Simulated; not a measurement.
Values are calculated unless marked as measured or tabulated.
Task: The mean radii <r> (bohr) of the occupied orbitals of an atom or ion are listed with their occupations. Level of theory: scalar-relativistic Kohn-Sham, r2SCAN, spin-polarised, spherical densities, finite nucleus; meta-GGA in the generalised Kohn-Sham scheme; Fermi nuclear charge, rms radius of each element as measured or else 0.836 A^(1/3) + 0.57 fm (a radial shooting solver on a logarithmic mesh with Libxc functionals).

orbital  occ.      <r>
1s up       1  0.01529
1s down     1  0.01529
2s up       1  0.06423
2s down     1  0.06422
2p up       3  0.05874
2p down     3  0.05874
3s up       1   0.1635
3s down     1   0.1635
3p up       3   0.1653
3p down     3   0.1652
3d up       5   0.1493
3d down     5   0.1493
4s up       1   0.3274
4s down     1   0.3275
4p up       3   0.3389
4p down     2   0.3390

Name the element and its charge. Open shells, if any, are filled with parallel spins first.

Result: Z = 85, astatine, charge +50: At50+ in [Ar] 3d10 4s2 4p5. The 1s radius gives Z: for a bare nucleus <r> = (2 gamma + 1)/(2Z) with gamma = sqrt(1 - (Z/c)^2), 0.01511 bohr for Z = 85, and screening makes it slightly larger (0.01529 here). The occupations add up to 35, and the charge is Z minus that.

Run time: the calculation behind this took 0.14 s of wall time on one thread (processor not recorded).
